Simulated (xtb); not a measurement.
(3E)-2-fluoropenta-1,3-diene (C5H7F), SMILES C=C(F)/C=C/C. All values are semi-empirical tight-binding results from xtb (GFN2-xTB unless named), good for trends rather than for accurate numbers. Coordinates come from a GFN2-xTB optimisation. Other conformers were not sampled.

Optimised geometry:

Bonded distances (Å): C1–C2 1.328, C1–H7 1.073, C1–H8 1.075, C2–F3 1.357, C2–C4 1.447, C4–C5 1.332, C4–H9 1.081, C5–C6 1.486, C5–H10 1.082, C6–H11 1.090, C6–H12 1.087, C6–H13 1.090. Bond angles (°): C2–C1–H7 120.7, C2–C1–H8 121.3, H7–C1–H8 118.0, C1–C2–F3 118.5, C1–C2–C4 126.6, F3–C2–C4 114.9, C2–C4–C5 124.1, C2–C4–H9 114.9, C5–C4–H9 121.0, C4–C5–C6 124.5, C4–C5–H10 119.6, C6–C5–H10 115.9, C5–C6–H11 110.0, C5–C6–H12 111.3, C5–C6–H13 110.0, H11–C6–H12 109.0, H11–C6–H13 107.3, H12–C6–H13 109.0.
Charge 0, spin multiplicity 1.

```json
{
  "point_group_as_xtb_finds_it": "Cs",
  "orbital_gap": "3.66 eV",
  "dipole_moment": "2.22 D",
  "zero_point_energy": "64.6 kcal/mol",
  "G − E(el) at 298.15 K (modified RRHO)": "45.3 kcal/mol",
  "static polarisability (D4 model)": "62.2 bohr³",
  "solvation energy, GFN2-xTB/ALPB(water)": "-2.3 kcal/mol",
  "solvation energy, GFN2-xTB/ALPB(toluene)": "-4.5 kcal/mol"
}
```

Computed IR lines (harmonic; lines under 4 % of the strongest left out, lines within 3 cm⁻¹ merged):
ν (cm⁻¹): 544 (w), 576 (w), 694 (w), 854 (m), 870 (s), 927 (w), 992 (s), 1130 (w), 1241 (w), 1270 (vs), 1399 (w), 1470 (w), 1478 (m), 1674 (s), 1686 (s), 2997 (m), 3013 (m), 3042 (m), 3068 (w), 3083 (s), 3176 (m) (against the strongest line: vs over 80 %, s over 45 %, m over 15 %, w over 4 %, vw less)

Computed atomic charges and the Wiberg bond orders between heavy atoms:
charges (e) C1 -0.12, C2 0.17, F3 -0.24, C4 -0.06, C5 -0.02, C6 -0.11, H7 0.05, H8 0.06, H9 0.04, H10 0.06, H11 0.05, H12 0.04, H13 0.05. Bond orders C1–C2 1.81, C2–F3 0.95, C2–C4 1.10, C4–C5 1.83, C5–C6 1.05.
